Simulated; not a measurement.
Dispersion coefficients C6 (hartree bohr^6) between ground-configuration atoms and ions, from the Casimir-Polder integral (3/pi) of alpha_A(iw) alpha_B(iw). Calculated with a radial shooting solver on a logarithmic mesh with Libxc functionals: scalar-relativistic Kohn-Sham, LDA (Slater exchange, Perdew-Wang correlation), spin-polarised, spherical densities, finite nucleus; open shells are filled with parallel spins first (spin-orbit coupling, left out, can overturn this in heavy ions); Fermi nuclear charge, rms radius of each element as measured or else 0.836 A^(1/3) + 0.57 fm. Response by self-consistent Sternheimer equations with the Hartree and adiabatic LDA kernel, the relativistic mass of each level held fixed and spin-orbit coupling left out. For heavy and open-shell atoms this level of theory can miss by tens of per cent.

\begin{tabular}{lrrr}
C6 & Ar3+ & Rn+ & Sn \\ \hline
Ar3+ & 9.649 &  &  \\
Rn+ & 46.06 & 229.6 &  \\
Sn & 66.68 & 357.8 & 642.0 \\
\end{tabular}

Static polarisabilities (bohr^3): Ar3+ ([Ne] 3s2 3p3) 3.564, Rn+ ([Hg] 6p5) 22.45, Sn ([Kr] 4d10 5s2 5p2) 59.42. The combination rule 2 Ca Cb / ((alpha_b/alpha_a) Ca + (alpha_a/alpha_b) Cb) gives 62.13 for Ar3+-Sn, against 66.68 from the integral.

Time and hardware: 3 timed runs behind this took 1.1 to 2.6 s of wall time each, on one thread (processor not recorded).
